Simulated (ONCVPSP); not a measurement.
# LDA (Perdew-Zunger) ONCV dataset for Br, scalar-relativistic all-electron reference.

bromine (Br), optimised norm-conserving Vanderbilt (ONCV), made with ONCVPSP 4.0.1 (LDA (Perdew-Zunger), scalar-relativistic). Core [Ar] 3d10, reference 4s2 4p3 (charge +2). Waves: 4s: rc 1.15 bohr, ncon 4, nbas 7, qcut 6.6 1/bohr, 3 projectors, debl 1.7 Ha; 4p: rc 1.45 bohr, ncon 4, nbas 8, qcut 6.7 1/bohr, 3 projectors, debl 0.7 Ha; d scattering state at 0.04 Ha: rc 1.30 bohr, ncon 5, nbas 8, qcut 7.4 1/bohr, 2 projectors, debl 0.3 Ha. Local part: polynomial inside 0.85 bohr (lpopt 3, dvloc0 1 Ha). Core correction: none.

All-electron outer shells of the reference configuration (LDA (Perdew-Zunger), scalar-relativistic, ld1.x):

```tsv
shell	level (eV)	outermost node (bohr)	outermost maximum (bohr)
3p	-197.34	0.21	0.48
3d	-91.08	–	0.43
4s	-42.07	0.67	1.38
4p	-28.43	0.70	1.58
```

Q: Does this generation succeed?

A: No. ONCVPSP 4.0.1 stopped with "ERROR pspot: first pseudo wave function has node, program will stop": the optimised pseudo-wave of the first projector has a node, so the radial equation cannot be inverted for a potential. It happened in the s channel.

The ONCVPSP run behind this lasted 0.16 s of wall time on one thread (processor not recorded).
